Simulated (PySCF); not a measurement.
Match each property card to its molecule.

Structures:
1. `CC[O][GaH2]`
2. `[OH][Au]<-[P](F)(F)F`
3. `S=c1ccocc1`
4. `CCC1=CCC(F)=C1`

Card P (geometry PBE0-D3(BJ)/def2-SVP):
* Rotational constants A, B, C: 4.522, 1.240, 1.041 GHz
* Static isotropic polarisability (CAM-B3LYP/def2-SVPD): 81.0 au
* Point group: C1
* Strongest line among the 6 lowest singlet transitions (TDDFT CAM-B3LYP/def2-SVPD): S1 at 5.04 eV (246 nm, f = 0.062)
* Dipole moment (CAM-B3LYP/def2-SVPD): 1.44 D
* HOMO energy (CAM-B3LYP/def2-SVPD): -7.47 eV

Card Q (geometry PBE0-D3(BJ)/def2-SVP):
* Rotational constants A, B, C: 4.608, 0.815, 0.814 GHz
* Static isotropic polarisability (CAM-B3LYP/def2-SVPD): 59.9 au
* Dipole moment (CAM-B3LYP/def2-SVPD): 2.94 D
* Lowest singlet excitation (TDDFT CAM-B3LYP/def2-SVPD): 5.18 eV (239 nm, f = 0.000)
* Vertical ionisation energy (ΔSCF CAM-B3LYP/def2-SVPD): 9.98 eV
* HOMO energy (CAM-B3LYP/def2-SVPD): -9.17 eV
* Lowest triplet excitation (Tamm–Dancoff) (TDA CAM-B3LYP/def2-SVPD): 5.00 eV

Card R (geometry PBE0-D3(BJ)/def2-SVP):
- Rotational constants A, B, C: 17.760, 1.959, 1.930 GHz
- Static isotropic polarisability (CAM-B3LYP/def2-SVPD): 59.6 au
- Lowest triplet excitation (Tamm–Dancoff) (TDA CAM-B3LYP/def2-SVPD): 5.14 eV
- 13C chemical shifts (computed TMS as zero) by class (GIAO B3LYP/pcSseg-1 (pcSseg-2 on Ga)): 69.5 (1 C), 25.4 (1 C) ppm
- Isotropic shieldings of nuclei other than C and H, by class (GIAO B3LYP/pcSseg-1 (pcSseg-2 on Ga)): 139 (1 O), 1308 (1 Ga) ppm

Card S (geometry PBE0-D3(BJ)/def2-SVP):
* Rotational constants A, B, C: 5.965, 1.606, 1.265 GHz
* Static isotropic polarisability (CAM-B3LYP/def2-SVPD): 89.5 au
* 13C chemical shifts (computed TMS as zero) by class (GIAO PBE0/pcSseg-1): 208.5 (1 C), 150.3 (2 C), 135.9 (2 C) ppm
* Isotropic shieldings of nuclei other than C and H, by class (GIAO PBE0/pcSseg-1): 93 (1 O), -195 (1 S) ppm
* Dipole moment (CAM-B3LYP/def2-SVPD): 4.60 D
* Strongest line among the 10 lowest singlet transitions (TDDFT CAM-B3LYP/def2-SVPD): S2 at 4.31 eV (287 nm, f = 0.429)
* Point group: C2v

Species are written as SMILES; each is one conformer at its optimised geometry, gas phase (atoms past krypton carry core potentials, spin–orbit coupling is left out). Electronic properties by PySCF. NMR classes are plain means over equivalent atoms (diastereotopic ones count apart unless rotation or inversion swaps them), as if these changed places fast.

Task: Which card belongs to which structure?

Result: P = 4, Q = 2, R = 1, S = 3. What ties each card to its structure:
- 1 (card R), C2H7GaO, monoisotopic mass 116.0 u, 4 heavy atoms: 2 C in 2 classes; the least shielded carbon (69.5 ppm) is a carbon bonded to C, O and 2 H; an asymmetric top with C = 1.930 GHz, the highest such constant on the cards; polarisability 59.6 au for 58 electrons, the smallest shown.
- 2 (card Q), AuF3HOP, monoisotopic mass 301.9 u, 6 heavy atoms: a nearly prolate symmetric top with C = 0.814 GHz, the lowest such constant on the cards; polarisability 59.9 au for 130 electrons; dipole 2.94 D.
- 3 (card S), C5H4OS, monoisotopic mass 112.0 u, 7 heavy atoms: 5 C in 3 classes; point group C2v; the least shielded carbon (208.5 ppm) is a thiocarbonyl carbon; an asymmetric top with C = 1.265 GHz; polarisability 89.5 au for 58 electrons, the largest shown; dipole 4.60 D.
- 4 (card P), C7H9F, monoisotopic mass 112.1 u, 8 heavy atoms: an asymmetric top with C = 1.041 GHz; polarisability 81.0 au for 60 electrons; dipole 1.44 D.

Wall-clock times: B3LYP/pcSseg-1 Ga:pcSseg-2 NMR shielding (11 atoms), 6.2 s; PBE0/pcSseg-1 NMR shielding (11 atoms), 19 s; PBE0-D3(BJ)/def2-SVP geometry optimisation (4 runs, 7 to 17 atoms), 35 to 61 s each; TDDFT CAM-B3LYP/def2-SVPD (4 runs, 7 to 17 atoms), 14 s to 1.9 min each. They ran on one thread of AMD EPYC 9R45 or Arm Neoverse V2 (where recorded). Each time covers all that its run computed. Some hosts were shared, so the times are rough.
